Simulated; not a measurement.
All-electron atom: neutral protactinium in [Rn] 5f2 6d1 7s2 (the NIST ground configuration).

All-electron calculation, scalar-relativistic Kohn-Sham, PBE, spin-polarised, spherical densities, finite nucleus; open shells are filled with parallel spins first (spin-orbit coupling, left out, can overturn this in heavy ions); Fermi nuclear charge, rms radius 5.6995 fm; hard spherical wall at 3.5 bohr. Program: a radial shooting solver on a logarithmic mesh with Libxc functionals.

Energy parts (Ry):
| part | energy |
|---|---|
| total | -54375.9786 |
| kinetic | 63612.9272 |
| electron-nucleus | -137475.3314 |
| Hartree | 20413.6312 |
| exchange-correlation | -927.2057 |

Orbitals (lengths in bohr, moments of r in powers of bohr; r(max) is where P^2 peaks; r(90%) holds 90 % of the orbital's charge):
| orbital | occ. | eigenvalue (Ry) | <1/r> | r(max) | r(90%) |
|---|---|---|---|---|---|
| 1s down | 1 | -8295.667 | 120.2 | 0.008291 | 0.0257 |
| 1s up | 1 | -8295.667 | 120.2 | 0.008291 | 0.0257 |
| 2s up | 1 | -1543.598 | 28.33 | 0.04913 | 0.0910 |
| 2s down | 1 | -1543.595 | 28.33 | 0.04913 | 0.0910 |
| 2p up | 3 | -1287.818 | 23.82 | 0.04184 | 0.0885 |
| 2p down | 3 | -1287.816 | 23.82 | 0.04184 | 0.0885 |
| 3s up | 1 | -387.1704 | 10.46 | 0.1390 | 0.221 |
| 3s down | 1 | -387.1587 | 10.46 | 0.1390 | 0.221 |
| 3p up | 3 | -315.9181 | 9.181 | 0.1414 | 0.231 |
| 3p down | 3 | -315.9059 | 9.182 | 0.1414 | 0.231 |
| 3d up | 5 | -252.8283 | 8.530 | 0.1156 | 0.217 |
| 3d down | 5 | -252.8181 | 8.530 | 0.1156 | 0.217 |
| 4s up | 1 | -96.84681 | 4.558 | 0.3097 | 0.466 |
| 4s down | 1 | -96.83767 | 4.558 | 0.3097 | 0.466 |
| 4p up | 3 | -73.54827 | 4.022 | 0.3304 | 0.506 |
| 4p down | 3 | -73.54053 | 4.022 | 0.3304 | 0.506 |
| 4d up | 5 | -49.67009 | 3.633 | 0.3337 | 0.539 |
| 4d down | 5 | -49.66155 | 3.633 | 0.3337 | 0.539 |
| 4f up | 7 | -24.23013 | 3.286 | 0.2908 | 0.563 |
| 4f down | 7 | -24.21745 | 3.286 | 0.2909 | 0.563 |
| 5s up | 1 | -20.27264 | 2.040 | 0.6469 | 0.965 |
| 5s down | 1 | -20.22888 | 2.042 | 0.6466 | 0.964 |
| 5p up | 3 | -13.14746 | 1.760 | 0.7188 | 1.10 |
| 5p down | 3 | -13.08992 | 1.763 | 0.7183 | 1.10 |
| 5d up | 5 | -5.56024 | 1.446 | 0.8175 | 1.33 |
| 5d down | 5 | -5.48569 | 1.450 | 0.8164 | 1.33 |
| 6s up | 1 | -2.27275 | 0.8523 | 1.402 | 2.18 |
| 6s down | 1 | -2.16523 | 0.8531 | 1.400 | 2.18 |
| 6p up | 3 | -0.61147 | 0.7025 | 1.685 | 2.51 |
| 6p down | 3 | -0.50339 | 0.7019 | 1.683 | 2.51 |
| 5f up | 2 | 0.98542 | 0.8739 | 1.143 | 2.30 |
| 5f down | 0 | 1.08688 | 0.8771 | 1.137 | 2.30 |
| 6d up | 1 | 1.21189 | 0.5948 | 2.142 | 2.78 |
| 6d down | 0 | 1.31230 | 0.5927 | 2.148 | 2.79 |
| 7s up | 1 | 1.99389 | 0.6231 | 2.548 | 2.96 |
| 7s down | 1 | 2.07870 | 0.6217 | 2.551 | 2.96 |
| 7p up | 0 | 3.31944 | 0.6561 | 2.684 | 3.00 |
| 7p down | 0 | 3.40090 | 0.6559 | 2.686 | 3.01 |
| 6f up | 0 | 3.59959 | 0.7043 | 2.563 | 2.94 |
| 6f down | 0 | 3.68178 | 0.7025 | 2.566 | 2.95 |
| 7d up | 0 | 5.42595 | 0.6979 | 2.817 | 3.04 |
| 7d down | 0 | 5.50798 | 0.6984 | 2.819 | 3.04 |

The highest occupied level is 7s down at 28.282 eV. The configuration is held as typed, so some empty levels lie below it. The pressure on the wall is 722 GPa. The spin density at the nucleus is -15.10 e/bohr^3 (1s -0.02, 2s -1.00, 3s -3.21, 4s 3.75, 5s -15.76, 6s -3.30, 7s 4.43). Summed over all electrons, <r^2> = 66.76 bohr^2, which gives a Langevin (diamagnetic) susceptibility term of -52.9 x 10^-6 cm^3/mol.

Run time: the run behind this took 0.24 s on one thread (processor not recorded).
